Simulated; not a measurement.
Input:

```yaml
crystal:
  periodic: [false, false, false]
  atoms:
    - { symbol: Al, position_ang: [-0.2618, 0.0031, -0.0419] }
    - { symbol: O, position_ang: [1.9003, -0.1203, -0.2923] }
    - { symbol: "N", position_ang: [-1.0518, 0.3042, -1.594] }
    - { symbol: "N", position_ang: [-0.7422, -0.944, 1.3793] }
    - { symbol: H, position_ang: [1.4459, 0.9847, 0.1432] }
    - { symbol: F, position_ang: [0.6642, 1.8085, 0.5434] }
    - { symbol: H, position_ang: [2.4271, -0.5187, 0.3968] }
    - { symbol: H, position_ang: [-1.6772, -0.3085, -2.0985] }
    - { symbol: H, position_ang: [-0.7433, 1.0434, -2.2105] }
    - { symbol: H, position_ang: [-0.287, -0.9394, 2.282] }
    - { symbol: H, position_ang: [-1.6741, -1.3131, 1.4925] }
basis:
  gaussian: { orbitals: def2-SVP }
hamiltonian:
  xc: r2scan
  dispersion: d4
relax:
  f_tol: 0.15
  max_steps: 25
  restrain:
    - { distance: [0, 5], at: 1.78, k: 30.0 }
    - { distance: [4, 1], at: 0.97, k: 30.0 }
    - { distance: [0, 1], at: 3.17, k: 30.0 }
    - { distance: [4, 5], at: 2.18, k: 30.0 }
```

Command:

```bash
$ dft run input.yaml --threads 4 --pin off --max-ram 5120MiB --backend cpu --events-out ev --progress --plain --runs-dir out
```

Hardware: 4 threads of Arm Neoverse N1 (shared host).

Problem. Roughly how long does this run take, and how much memory?

Solution. 31 s, with a peak of 0.19 GiB, for 9 ionic steps.
